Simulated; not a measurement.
1s eigenvalue (eV) across the periodic table, neutral atoms in their NIST ground configurations, period by period with the f blocks last; some elements are not shown. Calculated with a radial shooting solver on a logarithmic mesh with Libxc functionals: Dirac Kohn-Sham, LDA (Slater exchange, Perdew-Wang correlation), spin-unpolarised, spherical densities, finite nucleus; open shells are shared between the two j in proportion to 2j + 1; Fermi nuclear charge, rms radius of each element as measured or else 0.836 A^(1/3) + 0.57 fm.

He -15.518
Li -51.113  Be -104.95  B -178.67  C -270.80  N -381.50  O -510.85  F -658.92  Ne -825.76
Mg -1253.4  Al -1504.2  Si -1778.3  P -2075.9  S -2397.0  Cl -2741.6  Ar -3110.0
K -3511.1  Ca -3937.4  Sc -4384.4  Ti -4855.2  V -5350.2  Cr -5865.6  Mn -6413.3  Fe -6981.7  Co -7574.9  Ni -8193.1  Cu -8831.0  Zn -9504.5  Ga -10208  Ge -10938  As -11695  Se -12479  Br -13291  Kr -14130
Rb -15004  Sr -15906  Zr -17791  Nb -18773  Mo -19785  Tc -20829  Ru -21896  Rh -22996  Pd -24121  Ag -25283  Cd -26476  In -27702  Sn -28959  Sb -30248  Te -31569  I -32921  Xe -34307
Cs -35730  Ba -37187  Lu -63089  Hf -65122  Ta -67197  W -69313  Re -71473  Os -73675  Ir -75921  Pt -78209  Au -80545  Hg -82930  Tl -85365  Pb -87849  Bi -90381  Po -92963  At -95598  Rn -98280
Fr -101020  Ra -103820  Lr -153150  Rf -157010  Db -160960  Sg -165000  Bh -169130  Hs -173350
La -38675  Ce -40190  Pr -41732  Nd -43314  Pm -44930  Sm -46581  Eu -48267  Gd -49995  Tb -51747  Dy -53541  Ho -55373  Er -57243  Tm -59150  Yb -61096
Ac -106680  Th -109580  Pa -112550  U -115560  Np -118650  Pu -121780  Am -124990  Cm -128270  Bk -131600  Cf -135010  Es -138490  Fm -142040  Md -145660  No -149360

Cost: 105 timed runs behind this took 0.02 to 3.5 s of wall time each (median 0.11 s), on one thread (processor not recorded).
